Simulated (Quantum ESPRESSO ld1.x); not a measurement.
The numbers below are computed, except where a source is named.
Problem. All-electron atom: Np+ in [Rn] 5f2 6d0.5 7s1.5 7p2 (fractional occupations, a model configuration). Code: ld1.x of Quantum ESPRESSO 7.5. Model: Dirac Kohn-Sham, PW91, spin-unpolarised, spherical densities, point nucleus; open shells are shared between the two j in proportion to 2j + 1. Some entries of the table are withheld. Estimate them.

orbital,occ.,eigenvalue (eV),<r> (bohr)
1s1/2,2,-118970,0.01342
2s1/2,2,-22328.8,(1)
2p1/2,2,-21533.2,(2)
2p3/2,4,-17490.3,(3)
3s1/2,2,-5674.90,0.1447
3p1/2,2,-5314.54,0.1359
3p3/2,4,-4380.28,0.1546
3d3/2,4,-3814.51,0.1332
3d5/2,6,-3626.26,0.1387
4s1/2,2,-1473.67,0.3143
4p1/2,2,-1311.05,0.3125
4p3/2,4,-1066.07,0.3493
4d3/2,4,-808.583,0.3456
4d5/2,6,-763.714,0.3566
4f5/2,6,-425.240,(4)
4f7/2,8,-413.433,(5)
5s1/2,2,-347.794,0.6524
5p1/2,2,-284.136,0.6777
5p3/2,4,-225.069,0.7558
5d3/2,4,(6),0.8406
5d5/2,6,(7),0.8675
6s1/2,2,-68.6012,1.399
6p1/2,2,-49.1060,(8)
6p3/2,4,-38.0928,(9)
5f5/2,0.857143,-24.4562,1.236
5f7/2,1.14286,-23.2914,1.261
6d3/2,0.2,(10),2.361
6d5/2,0.3,(11),2.457
7s1/2,1.5,-13.6858,3.264
7p1/2,0.666667,-9.2889,3.838
7p3/2,1.33333,-7.7206,4.309

Solution. 
(1) 2s1/2 <r> (bohr): 0.05554
(2) 2p1/2 <r> (bohr): 0.04493
(3) 2p3/2 <r> (bohr): 0.05531
(4) 4f5/2 <r> (bohr): 0.3447
(5) 4f7/2 <r> (bohr): 0.3501
(6) 5d3/2 eigenvalue (eV): -131.859
(7) 5d5/2 eigenvalue (eV): -122.979
(8) 6p1/2 <r> (bohr): 1.540
(9) 6p3/2 <r> (bohr): 1.741
(10) 6d3/2 eigenvalue (eV): -15.0962
(11) 6d5/2 eigenvalue (eV): -14.0764

The run behind this took 0.88 s (wall time) on one thread (processor not recorded).
